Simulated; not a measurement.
Al, configuration [Ne] 3s2 3p1. Calculated with a radial shooting solver on a logarithmic mesh with Libxc functionals: non-relativistic Kohn-Sham, revTPSS, spin-polarised, spherical densities, point nucleus; open shells are filled with parallel spins first; meta-GGA in the generalised Kohn-Sham scheme.

Local quantities along the radius. ELF = 1/(1 + alpha^2) is the electron localisation function; alpha = (tau - tau_W)/tau_unif compares the Pauli kinetic energy density with that of the uniform gas (summed over spins).

r (bohr),ELF,alpha
0.005001,1.000,0.007804
0.006461,1.000,0.008214
0.008345,1.000,0.008777
0.01078,1.000,0.009564
0.01393,1.000,0.01069
0.01799,1.000,0.01235
0.02324,1.000,0.01489
0.03026,1.000,0.01915
0.03908,0.999,0.02633
0.05049,0.998,0.03976
0.06522,0.995,0.06764
0.08424,0.983,0.1331
0.1088,0.914,0.3066
0.1406,0.620,0.7835
0.1816,0.254,1.714
0.2346,0.211,1.931
0.303,0.465,1.072
0.3914,0.758,0.5647
0.5056,0.858,0.4072
0.6531,0.858,0.4063
0.8436,0.734,0.6020
1.09,0.267,1.657
1.408,0.064,3.817
1.833,0.389,1.253
2.368,0.880,0.3697
3.059,0.876,0.3767
3.951,0.701,0.6525
5.104,0.326,1.438
6.593,0.075,3.510
8.516,0.011,9.465
11,0.001,34.79

On this mesh the ELF has minima near r = 0.21, 1.4 bohr, which separate the shells, and maxima near 0.57 (0.87), 2.7 (0.90).

Timing: the calculation behind this took 0.2 s on one thread (processor not recorded).
